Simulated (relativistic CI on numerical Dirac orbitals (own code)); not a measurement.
What each ingredient does to the levels of Pa XXXVIII

Base calculation: Dirac-Coulomb-Breit CI, KLI orbitals optimised for each configuration, QED by a radiative potential, unscaled Slater integrals.

Configuration list (outside the closed core [Ar] 3d10 4p6 4d10): 4s²4f⁸, 4s²4f⁷5s, 4s²4f⁶5s², 4s4f⁹, 4f¹⁰, 4f⁹5s. Levels of other configurations are missing.

Variants: (1) one mean potential for all configurations; (2) non-relativistic limit. Shifts of the energy above 4s²4f⁸ ⁷F6, in cm⁻¹, for the lowest level and the first level of each name with at least 55 % of one term (blank where a level changes its place among those of its configuration and J or its character, or is not in the variant):

```csv
Level,Base,Δ(1),Δ(2)
4s²4f⁸ ⁷F6,0.0,0.0,0.0
4s²4f⁸ ⁷F5,59183.4,-958.0,-59183.3
4s²4f⁸ ³O12,213961.7,-885.6,-77597.0
4s²4f⁸ ³M10,235845.3,-682.7,-96396.2
```

At this charge energies of transitions that change n are usually good to better than 1 %, and those within a shell (Δn = 0) to a few per cent. Terms inside the open d or f shell come out 10 to 20 % too wide with unscaled integrals.

Ionisation energy from the two ground configurations alone: base 1607.48 eV. The NIST ASD value (theoretical) is 1600 eV.

LS names give the leading component of a level, which can be under half, so a name can repeat, a term be missing and a line seem to break the LS rules.

Run times: 3 timed runs behind this needed 0.72 to 0.97 s of wall time each, on one thread (processor not recorded).
